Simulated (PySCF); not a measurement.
## Structure elucidation problem

An unknown has the formula C₇H₅FO. Its calculated NMR data are:

$^{1}$H NMR (300 MHz, computed): δ 10.28 (s, 1H), 8.24 (d, 1H), 7.74 (m, 1H), 7.58 (m, 1H), 7.52 (m, 1H).

$^{13}$C{$^{1}$H} NMR (computed): δ 196.9 (CH), 173.6 (C), 145.2 (C), 137.4 (CH), 128.9 (CH), 127.8 (CH), 127.0 (CH).

PySCF 2.14 calculation with NMR shieldings at B97-2/pcSseg-2/GIAO and coordinates at the PBE0-D3(BJ)/def2-TZVP level; one computed conformer, non-relativistic Hamiltonian, gas phase.

References, each an isolated molecule treated in the same way: $^{1}$H (σref 31.64) and $^{13}$C (σref 185.38) vs TMS.

**Question.** Which of these isomers gave the spectra?
A. O=Cc1ccc(F)cc1
B. O=Cc1ccccc1F
C. O=C(F)c1ccccc1
D. O=Cc1cccc(F)c1

**Answer.** D. 

- The formula gives 5 degrees of unsaturation (1 ring in the answer).
- 7 carbon signals for 7 carbons: no two carbons are equivalent.
- Carbon types of the structure: 2 × C, 5 × CH, which accounts for all hydrogens.
- δC 196.9: aldehyde carbonyl carbon; low-lying n→π* states of the double bond to the heteroatom give a large paramagnetic term (-258 ppm).
- δC 173.6: aromatic carbon bearing fluorine; an ipso carbon deshielded by its heteroatom.
- δC 145.2: substituted aromatic carbon.
- δC 137.4, 128.9, 127.8, 127.0: aromatic CH; the aromatic region.
- δH 10.28: hydrogen on an aldehyde carbonyl carbon; the formyl region, downfield of aromatic protons.

The others: O=C(F)c1ccccc1 would give 5 carbon signals, not 7; O=Cc1ccc(F)cc1 would give 5 carbon signals, not 7; O=Cc1ccccc1F has carbons computed at 192.4, 176.6, 143.4, 136.8, 130.2, 130.0, 122.1.

Splittings by $^{19}$F in the carbon and heteronuclear signals aren't shown, as no couplings were computed. Shifts are as computed. Against solution values, carbons near 30 ppm lie about +3 ppm off and those near 130 ppm about +7 ppm. Of 1309 compounds with measured shifts, 239 miss one by over three times the rms of a fit or turn the order of signals round; such compounds aren't used in these exercises. No couplings were computed; multiplicities are counted from neighbouring protons, with m where these are inequivalent, close in shift, in a saturated or five-membered ring or joined by F or P, and br s for small geminal =CH2 splittings.

Timing: 4 timed runs behind this (B97-2/pcSseg-2 NMR shielding; inputs of 14 atoms) took 38 s to 3.5 min of wall time each, on 2 threads of various AMD EPYC and Intel Xeon processors. The hosts were shared with other jobs, which can slow a run.
